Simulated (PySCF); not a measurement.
5-fluorofuran-3-one (C₄H₃FO₂), SMILES O=C1C=C(F)OC1. Heavy atoms are numbered as in [O:1]=[C:2]1[CH:3]=[C:4]([F:5])[O:6][CH2:7]1. Hydrogens are named by the atom that carries them.

Geometry: PBE0-D3(BJ)/def2-SVP. One conformer was computed; it need not be the lowest.

The numbers are results of PBE/def2-TZVP (PySCF), not measurements.

ESP charges are fitted to the potential on shells at 1.4 to 2.0 van der Waals radii. Atomic charges (e), one atom of each kind:

```
atom        IAO  Löwdin  meta-Löwdin  ESP fit
--------  -----  ------  -----------  -------
O1        -0.42    0.13        -0.42    -0.51
C2         0.33   -0.39         0.32     0.62
C3 (CH)   -0.35   -0.15        -0.31    -0.59
C4         0.51   -0.44         0.49     0.52
F5        -0.20    0.30        -0.19    -0.13
O6        -0.28    0.32        -0.27    -0.22
C7 (CH2)  -0.13   -0.22        -0.08    -0.27
H on C3    0.19    0.15         0.15     0.24
H on C7    0.18    0.15         0.15     0.17
```

Computed Mayer and Wiberg (Löwdin basis) orders of the bonds:
| bond | Mayer | Wiberg |
|---|---|---|
| O1–C2 | 2.09 | 2.64 |
| C2–C3 | 1.10 | 1.30 |
| C3–C4 | 1.56 | 1.73 |
| C4–F5 | 1.20 | 1.89 |
| C4–O6 | 1.23 | 1.70 |
| C2–C7 | 0.97 | 1.12 |
| O6–C7 | 0.92 | 1.33 |
